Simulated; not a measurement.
`CB(F)[SiH2]F` + `NCF` → `CB(F)C(N)F` + `F[SiH3]`  (formal exchange of groups at a B–Si bond)

Program: an electronic-structure code. Geometries: PBE0-D4/def2-TZVP. ΔE: electronic, gas phase. CCSD(T)/CBS adds triple-zeta CCSD(T) − MP2 to the extrapolated MP2 energy (def2 sets, frozen cores). This one scheme is used for every species. DFT in def2-TZVPP. B3LYP here is the variant with VWN-RPA as its local correlation; programs differ in this. One conformer a species, not always the lowest.

```
             level  ΔE (kcal/mol)  difference from CCSD(T)/CBS
            PBE-D4           -1.7                          2.3
         r2SCAN-D4           -3.6                          0.4
           PBE0-D4           -2.5                          1.5
          B3LYP-D4           -3.4                          0.6
           ωB97X-V           -3.9                          0.1
           ωB97M-V           -5.0                         -1.0
            B2PLYP           -3.9                          0.1
               PBE           -1.3                          2.7
            r2SCAN           -3.5                          0.5
              PBE0           -2.3                          1.7
             B3LYP           -3.0                          1.0
     HF/def2-TZVPP           -4.7                         -0.7
    MP2/def2-TZVPP           -5.1                         -1.1
SCS-MP2/def2-TZVPP           -4.9                         -0.9
   CCSD/def2-TZVPP           -4.4                         -0.4
CCSD(T)/def2-TZVPP           -4.3                         -0.3
     HF/def2-QZVPP           -4.8                         -0.8
    MP2/def2-QZVPP           -5.0                         -1.0
SCS-MP2/def2-QZVPP           -4.8                         -0.8
      HF/CBS(def2)           -4.8                         -0.8
     MP2/CBS(def2)           -4.8                         -0.8
    CCSD/CBS(def2)           -4.1                         -0.1
       CCSD(T)/CBS           -4.0                            0
```

Largest T1 diagnostic among the species: 0.013.

From PBE to PBE0 (25 % exact exchange), in def2-TZVPP and without D4, ΔE moves by −0.9 kcal/mol.

CCSD(T)/CBS has its own doubt, a few kJ/mol and more with outer-core shells, so smaller differences from it don't rank the levels.

Wall times of runs on species here (5 to 12 atoms): PBE-D4/def2-TZVPP single point (4 runs), 0.65 to 1.9 s each on 2 to 4 threads; B3LYP-D4/def2-TZVPP single point (4 runs), 0.85 to 3.4 s each on 2 to 4 threads; B97M-V/def2-TZVPP single point (2 runs), 2.8 to 4 s each on 2 threads; CCSD(T)/def2-QZVPP single point, 13 s on 2 threads; PBE0-D4/def2-TZVP vibrational analysis (2 runs), 7.5 to 32 s each on 2 threads; CCSD(T)/def2-TZVPP single point (4 runs), 1.4 s to 2.5 min each on 2 to 4 threads. They ran on Arm Neoverse V2 or Intel Xeon Platinum 8488C (where recorded). Some hosts were shared, so the times are rough. The program was a development build.
